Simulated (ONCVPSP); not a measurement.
How hard is this Pb ONCV potential?

lead, optimised norm-conserving Vanderbilt (ONCV), made with ONCVPSP 4.0.1 (LDA (Perdew-Wang 92), scalar-relativistic). Core [Kr] 4d10 4f14 5s2, reference 5p6 5d10 6s2 6p1 (charge +1). Waves: 6s: rc 2.10 bohr, ncon 4, nbas 8, qcut 2.6 1/bohr, 2 projectors, debl 2.7 Ha; 5p+6p: rc 1.60 bohr, ncon 4, nbas 9, qcut 10.3 1/bohr, 2 projectors; 5d: rc 1.85 bohr, ncon 4, nbas 8, qcut 7.3 1/bohr, 2 projectors, debl 0.8 Ha. Local part: polynomial inside 1.15 bohr (lpopt 3, dvloc0 4 Ha). Core correction: none.

In the d channel the program set the typed energies aside and used -1.067, 0.250 Ha.

**Question.** For each optimised wave give the share of its norm inside rc, the residual kinetic energy above qcut (Ha) and the cutoffs (Ha) for errors of 10, 1, 0.1 and 0.01 mHa per electron.

**Answer.**

```json
{"wave": "6s", "norm inside rc": "0.473", "residual KE": "2.0e-02", "10 mHa": "4.4", "1 mHa": "32.0", "0.1 mHa": "39.5", "0.01 mHa": "51.7"}
{"wave": "s projector 2", "norm inside rc": "0.099", "residual KE": "1.9e-01", "10 mHa": "10.4", "1 mHa": "28.1", "0.1 mHa": "45.2", "0.01 mHa": "51.0"}
{"wave": "5p", "norm inside rc": "0.955", "residual KE": "1.4e-08", "10 mHa": "14.0", "1 mHa": "27.3", "0.1 mHa": "35.8", "0.01 mHa": "41.5"}
{"wave": "6p", "norm inside rc": "0.060", "residual KE": "2.6e-08", "10 mHa": "11.3", "1 mHa": "21.1", "0.1 mHa": "34.2", "0.01 mHa": "41.3"}
{"wave": "5d", "norm inside rc": "0.869", "residual KE": "2.8e-05", "10 mHa": "18.1", "1 mHa": "21.8", "0.1 mHa": "25.0", "0.01 mHa": "42.9"}
{"wave": "d projector 2", "norm inside rc": "0.088", "residual KE": "1.4e-05", "10 mHa": "15.7", "1 mHa": "20.4", "0.1 mHa": "24.0", "0.01 mHa": "27.5"}
```

The occupied waves need 32 Ha and 40 Ha for 1 and 0.1 mHa. Note: ghosts flagged at negative energy: s at -20.6 eV; no localised positive-energy state flagged. A true bound ghost makes a file unfit for plane-wave use. 1 of 4 tests not solved or not reliable.

Time and hardware: the ONCVPSP run behind this took 5.8 s on one thread (processor not recorded).
